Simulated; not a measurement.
**Redistribution: C2H5F + C4H9I → C2H4FI + C4H10**

Species: C2H5F `CCF`, singlet; C4H9I (tert-butyl iodide) `CC(C)(C)I`, singlet; C2H4FI `CC(F)I`, singlet; C4H10 `CC(C)C`, singlet. The partners trade H for I; both sit on C, so the bond types are kept.

Shapes, held fixed at every level: PBE0-D4/def2-TZVP. Programs: an electronic-structure code. The zero-point and thermal change to 298 K, harmonic and unscaled (PBE0-D4/def2-TZVP), is -0.5 kJ/mol.

```
                level                    kind  ΔH(298 K) (kJ/mol)  less CCSD(T)/def2-TZVPP
     SPW92/def2-TZVPP                     LDA                +7.2                    -10.4
r2SCAN0-D4/def2-TZVPP           global hybrid               +11.3                     -6.3
   wB97M-V/def2-TZVPP  range-separated hybrid               +12.3                     -5.3
         MP2/def2-SVP     perturbation theory               +21.0                     +3.4
        CCSD/def2-SVP   coupled cluster or CI               +16.8                     -0.8
      CCSD/def2-TZVPP   coupled cluster or CI               +16.3                     -1.3
   CCSD(T)/def2-TZVPP   coupled cluster or CI               +17.6                      0.0
```

The highest level, CCSD(T)/def2-TZVPP, gives ΔH(298 K) = +17.6 kJ/mol; the levels span +7.2 to +21.0. The column of differences is taken from that level and isn't an error. No measured value is set beside it here. For atoms past krypton def2 sets carry core potentials with scalar relativity. Correlated rows may include outer-core shells of I, which these sets cover unevenly.

Cost: 24 timed runs behind this (inputs of 8 to 14 atoms) took 0.8 s to 3.1 min of wall time each (median 6.3 s), on 2 to 4 threads of AMD EPYC 7R13 or Intel Xeon 6975P-C (where recorded), plus one NVIDIA H100 GPU for 6 of the runs. Some hosts and some GPUs were shared, so the times are rough. The program was a development build.
